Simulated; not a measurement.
Input (RI-MP2/def2-TZVPP):
A basis named .json is the Basis Set Exchange file of that set.

Input:
```yaml
crystal:
  periodic: [false, false, false]
  atoms:
    - {symbol: N, position_ang: [0.31261472, 1.25451090, -0.39641471]}
    - {symbol: H, position_ang: [0.18725928, 0.25330699, -0.16296087]}
    - {symbol: H, position_ang: [-0.50712005, 1.58855477, -0.90975843]}
    - {symbol: H, position_ang: [1.14800761, 1.37990138, -0.97317105]}
    - {symbol: F, position_ang: [-0.35123797, -1.28732517, 0.42712043]}
    - {symbol: H, position_ang: [-0.26783118, -2.21185749, 0.50966478]}
    - {symbol: H, position_ang: [0.41252304, 1.79444460, 0.46704467]}
basis:
  gaussian:
    orbitals: def2-TZVPP
    fitting: {mean_field: def2-universal-jkfit, correlation: def2-TZVPP-RIFIT.json}
total_charge: 1
magnetization: {spin_polarized: false}
correlation: {method: mp2, electrons: outside_noble_gas}
```

Output:

```
Functional definition: HF
integrals: 0.04 GiB planned
244 factors; integrals over basis functions are off by at most 1.6e0 eV
302 factors; integrals over basis functions are off by at most 6.9e-1 eV
mean field: 0.18 GiB planned
mean field evaluation 1: about -4257.1276 eV, gradient 6.1e1 eV
mean field evaluation 2: about -4260.9648 eV, gradient 3.6e1 eV
mean field evaluation 4: about -4262.6288 eV, gradient 1.1e0 eV
mean field evaluation 8: about -4262.6318 eV, gradient 1.2e-6 eV
mean field -4262.63180652 eV, -156.6488295739 hartree, gradient 1.2e-6 eV, S^2 0.000000; 0 other end points of the search recorded, 0 dependent functions left out
2 core orbitals not correlated
reference -4262.63180652 eV, -156.6488295739 hartree; 8, 8 occupied and 122, 122 virtual orbitals, 302 factors
second order -13.64913742 eV of doubles, -0.00000000 eV of singles
Total energy: -4276.28094393 eV, -157.1504261222 hartree
```

It need not be the lowest isomer of its formula.
